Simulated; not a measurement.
`CB(C)BN` + `CCCS` → `CCCBN` + `CB(C)S`  (formal exchange of groups at a B–B bond)

Isolated molecules relaxed with PBE0-D4/def2-TZVP; ΔE leaves out vibrations. CBS: MP2 limit from def2 TZ/QZ plus the TZ coupled-cluster correction, frozen cores. Functionals use def2-TZVPP. B3LYP here is the variant with VWN-RPA as its local correlation; programs differ in this. One conformer a species, not always the lowest.

`CB(C)BN`:

Z-matrix (Å, degrees):
```
C
B 1 1.571
H 1 1.102 2 104.7
H 1 1.094 2 114.4 3 115.6
H 1 1.092 2 115.5 3 -115.8
C 2 1.571 1 118.2 3 -92.3
B 2 1.686 1 120.7 3 90.4
H 6 1.093 2 115.4 1 151.8
H 6 1.102 2 104.9 1 -92.3
H 6 1.094 2 114.2 1 23.3
N 7 1.394 2 125.7 1 -88.0
H 7 1.209 2 118.9 1 91.7
H 11 1.006 7 123.1 2 179.7
H 11 1.006 7 123.9 2 -0.3
```

`CCCS`:

Z-matrix (Å, degrees):
```
C
C 1 1.517
H 1 1.094 2 111.2
H 1 1.092 2 111.2 3 -120.5
H 1 1.092 2 111.1 3 119.9
C 2 1.519 1 113.9 3 56.5
H 2 1.097 1 109.5 3 -64.0
H 2 1.094 1 109.9 3 179.1
S 6 1.814 2 115.3 1 66.1
H 6 1.092 2 110.3 1 -176.7
H 6 1.093 2 111.2 1 -58.3
H 9 1.342 6 97.6 2 -72.0
```

`CCCBN`:

Cartesian coordinates in Å:
```
C 0.112 1.622 1.232
C 0.958 0.847 0.236
C 0.523 -0.614 0.075
B -0.864 -0.830 -0.635
N -1.046 -1.843 -1.572
H 0.170 1.170 2.226
H 0.449 2.658 1.319
H -0.940 1.636 0.939
H 2.005 0.882 0.556
H 0.927 1.349 -0.737
H 0.454 -1.064 1.078
H 1.308 -1.179 -0.443
H -1.819 -0.140 -0.396
H -0.313 -2.475 -1.849
H -1.924 -2.019 -2.029
```

`CB(C)S`:

Z-matrix (Å, degrees):
```
C
B 1 1.567
H 1 1.094 2 111.4
H 1 1.098 2 108.1 3 -115.7
H 1 1.091 2 115.1 3 124.3
C 2 1.568 1 121.3 3 40.5
S 2 1.796 1 122.3 3 -140.4
H 6 1.095 2 110.6 1 47.8
H 6 1.091 2 115.2 1 171.3
H 6 1.097 2 108.8 1 -67.8
H 7 1.344 2 99.1 1 2.1
```

```csv
level,ΔE (kJ/mol),difference from CCSD(T)/CBS
r2SCAN-D4,-166.0,-3.0
PBE0-D4,-161.7,1.3
B3LYP-D4,-159.9,3.1
ωB97X-V,-159.4,3.6
ωB97M-V,-164.6,-1.6
PBE,-159.2,3.8
B3LYP,-159.8,3.2
HF/def2-TZVPP,-160.9,2.1
MP2/def2-TZVPP,-171.1,-8.1
SCS-MP2/def2-TZVPP,-165.7,-2.7
CCSD/def2-TZVPP,-164.0,-1.0
CCSD(T)/def2-TZVPP,-165.1,-2.1
HF/def2-QZVPP,-159.9,3.1
MP2/def2-QZVPP,-169.5,-6.5
HF/CBS(def2),-159.8,3.2
CCSD/CBS(def2),-161.8,1.2
CCSD(T)/CBS,-163.0,0
```

Largest T1 diagnostic among the species: 0.012.

In def2-TZVPP, CCSD(T) changes the Hartree–Fock value by −4.2 kJ/mol (the triples alone add −1.2 kJ/mol) and MP2 changes it by −10.2 kJ/mol.

CCSD(T)/CBS has its own doubt, a few kJ/mol and more with outer-core shells, so smaller differences from it don't rank the levels.

Wall times of runs on species here (11 to 15 atoms): PBE0-D4/def2-TZVPP single point (4 runs), 2.2 to 3.9 s each on 2 to 4 threads; r2SCAN-D4/def2-TZVPP single point (4 runs), 3.3 to 6.5 s each on 2 to 4 threads; wB97M-V/def2-TZVPP single point (4 runs), 6.5 to 16 s each on 2 to 4 threads; B97M-V/def2-TZVPP single point, 12 s on 2 threads; PBE0-D4/def2-TZVP relaxation (4 runs), 14 to 45 s each on 2 to 4 threads; PBE0-D4/def2-TZVP vibrational analysis, 2.7 min on 2 threads. They ran on Arm Neoverse V2 or Intel Xeon Platinum 8488C (where recorded). Some hosts were shared with other jobs. The program was a development build.
